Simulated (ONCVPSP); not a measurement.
Er (Z = 68): ONCV pseudisation with PW91, scalar-relativistic reference atom.

ONCVPSP 4.0.1 input, shortened (lines: element, Z, core and valence counts, functional; n l f; lmax; l rc ep ncon nbas qcut; lloc lpopt rc5 dvloc0; l nproj debl; icmod fcfact rcfact), PW91, scalar-relativistic:

```
  Er 68.00   10    4  -109134      upf
    1    0    2.00
    2    0    2.00
    2    1    6.00
    3    0    2.00
    3    1    6.00
    3    2   10.00
    4    0    2.00
    4    1    6.00
    4    2   10.00
    5    0    2.00
    4    3   12.00
    5    1    6.00
    5    2    0.50
    6    0    1.50
    3
    0    2.50    0.00    4    8    2.20
    1    1.45    0.00    3    6    5.80
    2    2.55    0.00    4    8    3.20
    3    1.15    0.00    4    8   14.40
    4    5    1.00    0.00
    0    3    1.00
    1    2    1.90
    2    2    3.10
    3    2    0.70
    0    0.00    0.00
```

All-electron outer shells of the reference configuration (PW91, scalar-relativistic, ld1.x):

```
shell  level (eV)  outermost node (bohr)  outermost maximum (bohr)
   5s      -51.58                   0.60                      1.11
   5p      -26.13                   0.65                      1.28
   6s       -3.81                   1.52                      3.38
   4f       -2.90                      –                      0.51
   5d       -0.86                   0.73                      2.16
```

Is a potential produced?

No. ONCVPSP 4.0.1 stopped with "optimize: ERROR ps0norm > uunorm, code will stop": the continuity conditions at rc already need more norm inside rc than the all-electron wave has, so norm conservation cannot be met. It happened in the s channel.

Cost: the ONCVPSP run behind this lasted 0.42 s of wall time on one thread (processor not recorded). The command was `oncvpsp.x < Er.dat > Er.out`.
